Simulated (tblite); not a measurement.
Input of a run (GFN2-xTB geometry optimisation, gas phase (tblite 0.8.0)), started from a force field or distance geometry:
```
{"job": {"kind": "relax", "xc": "GFN2-xTB", "basis": "xTB"}, "charge": 1, "multiplicity": 1}
Si     1.657300     0.113400    -0.265400
C      0.046900    -0.322600     0.559100
C     -1.077300    -0.923500    -0.201500
P     -1.282200     0.844200     0.130500
H      2.616800     0.419600     0.817300
H      2.200500    -0.950700    -1.092900
H      1.501200     1.371000    -1.038900
H      0.130800    -0.691800     1.613600
H     -0.920500    -1.273600    -1.244500
H     -1.773500    -1.558900     0.416600
H     -2.020600     1.270800     1.235300
H     -1.078100     1.701500    -0.955200
```

Output (eV, eV/Å):
```
step      E/eV     max force
  0    -329.36150    2.406
  1    -329.50831    1.176
  2    -329.57276    0.612
  3    -329.61644    0.596
  4    -329.65146    0.378
  5    -329.66848    0.371
  6    -329.68157    0.287
  7    -329.68911    0.211
  8    -329.69441    0.196
  9    -329.69987    0.228
 10    -329.70532    0.258
 11    -329.71050    0.197
 12    -329.71505    0.172
 13    -329.71897    0.168
 14    -329.72274    0.161
 15    -329.72686    0.191
 16    -329.73161    0.274
 17    -329.73684    0.259
 18    -329.74148    0.181
 19    -329.74470    0.130
 20    -329.74672    0.118
 21    -329.74851    0.142
 22    -329.75076    0.139
 23    -329.75292    0.133
 24    -329.75437    0.102
 25    -329.75534    0.076
 26    -329.75637    0.101
 27    -329.75758    0.097
 28    -329.75860    0.100
 29    -329.75921    0.069
 30    -329.75957    0.048
 31    -329.75993    0.062
 32    -329.76030    0.056
 33    -329.76059    0.045
 34    -329.76082    0.037
 35    -329.76108    0.054
 36    -329.76140    0.060
 37    -329.76170    0.047
 38    -329.76190    0.042
 39    -329.76207    0.042
 40    -329.76228    0.053
 41    -329.76255    0.053
 42    -329.76281    0.054
 43    -329.76303    0.046
 44    -329.76326    0.052
 45    -329.76358    0.070
 46    -329.76397    0.067
 47    -329.76429    0.041
 48    -329.76450    0.044
 49    -329.76471    0.045
 50    -329.76510    0.062
 51    -329.76592    0.097
 52    -329.76730    0.138
 53    -329.76893    0.155
 54    -329.77091    0.127
 55    -329.77245    0.103
 56    -329.77367    0.125
 57    -329.77530    0.170
 58    -329.77805    0.139
 59    -329.78250    0.131
 60    -329.78304    0.092
 61    -329.78394    0.052
 62    -329.78434    0.064
 63    -329.78470    0.057
 64    -329.78534    0.071
 65    -329.78613    0.082
 66    -329.78702    0.067
 67    -329.78741    0.039
 68    -329.78749    0.031
 69    -329.78758    0.026
 70    -329.78762    0.020
 71    -329.78766    0.011
 72    -329.78768    0.007
```

Summarise the run.

The energy falls by 0.426 eV over 72 L-BFGS steps, the largest force on an atom goes from 2.41 to 0.007 eV/Å, and the atoms move by 0.435 Å rms after alignment. The bond that changes most is Si1–C2 (SiH3 silicon to sp3 carbon bound to silicon), which lengthens by 0.089 Å. Bonds longer at the end by more than 0.005 Å: 2 of 12; shorter: 9. Among the angles that change most is C2–Si1–H6, from 113.8° to 104.2°. Among the dihedrals that turn most is H7–Si1–C2–P4, from 3° to -35°. The energy never rose by more than 1e-5 eV on the way. The first step brought 34 % of the lowering.

What are the final bond lengths?

Si1–C2 1.950 Å, C2–C3 1.534 Å, C3–P4 1.790 Å, C2–P4 1.794 Å, Si1–H5 1.457 Å, Si1–H6 1.455 Å, Si1–H7 1.466 Å, C2–H8 1.087 Å, C3–H9 1.084 Å, C3–H10 1.085 Å, P4–H11 1.370 Å, P4–H12 1.369 Å. Numbering counts from 1 in the input's order; the species is `[SiH3][C@@H]1C[PH2+]1`.

Its GFN2-xTB frequencies are all real (lowest 98 cm⁻¹).

The numbers are calculated, not measured.
